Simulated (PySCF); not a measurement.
PySCF was given this input:
```python
from pyscf import gto, scf

mol = gto.Mole()
mol.atom = '''
    C    -1.977007   -0.980302   -1.161483
    C    -1.423171   -0.420585    0.160352
    C    -2.559915    0.217310    0.964970
    C    -0.350127    0.563001   -0.119223
    Ge    1.508248    0.173566    0.043963
    H    -2.751937   -1.716558   -0.959738
    H    -2.402439   -0.178760   -1.761198
    H    -1.180863   -1.455168   -1.730913
    H    -1.007660   -1.258450    0.733218
    H    -2.998007    1.044561    0.410349
    H    -2.185269    0.597009    1.912866
    H    -3.337633   -0.515965    1.167191
    H    -0.675403    1.511135   -0.523093
    H     2.322982    1.423301    0.010383
    H     2.026512   -0.718391   -1.050683
    H     1.787101   -0.563378    1.317091
'''
mol.basis = 'sto-3g'
mol.charge = 0
mol.spin = 1
mol.verbose = 4
mol.build()

mf = scf.UHF(mol)
mf.kernel()
```

### Question
What is the computed nuclear repulsion energy (HF/STO-3G in PySCF)?

### Answer
340.2873 Eh

### Question
What is the computed HOMO energy (HF/STO-3G)?

### Answer
-7.93 eV

### Question
Give the dipole moment at the level HF/STO-3G.

### Answer
0.21 D

### Question
What Mulliken (on the basis functions themselves) charges in atom order does HF/STO-3G give?

### Answer
C1 -0.18, C2 -0.03, C3 -0.18, C4 -0.21, Ge5 0.57, H6 0.06, H7 0.06, H8 0.05, H9 0.04, H10 0.06, H11 0.06, H12 0.06, H13 0.04, H14 -0.13, H15 -0.13, H16 -0.13

### Question
What is the computed <S^2> (HF/STO-3G)?

### Answer
0.768

These values belong to the state on which the SCF converged, which isn't shown to be the lowest.
